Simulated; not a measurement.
Results at the PBE0-D4/def2-TZVP geometry: LUMO energy (ωB97M-V/def2-TZVPP) 2.21 eV; LUMO energy (PBE0/def2-TZVPP) 0.63 eV; HOMO–LUMO gap (PBE/def2-TZVPP) 6.81 eV.

Each molecule was computed in one conformer, which needn't be the lowest.

Question: Which molecule gave them?
A. `N[SiH](O)F`
B. `CO[SiH](O)Br`
C. `O[SiH](O)O`
D. `C[Se][SiH2][Se]C`

Answer: B. The others give `N[SiH](O)F`: 2.19, 0.78, 6.38; `C[Se][SiH2][Se]C`: 1.49, -0.24, 4.40; `O[SiH](O)O`: 2.20, 0.76, 7.31.

Wall times of runs on species here: PBE0-D4/def2-TZVP vibrational analysis (2 runs), 80 to 90 s each. They ran on 2 threads of AMD EPYC 7R13 (where recorded). Some shared hosts; development build.
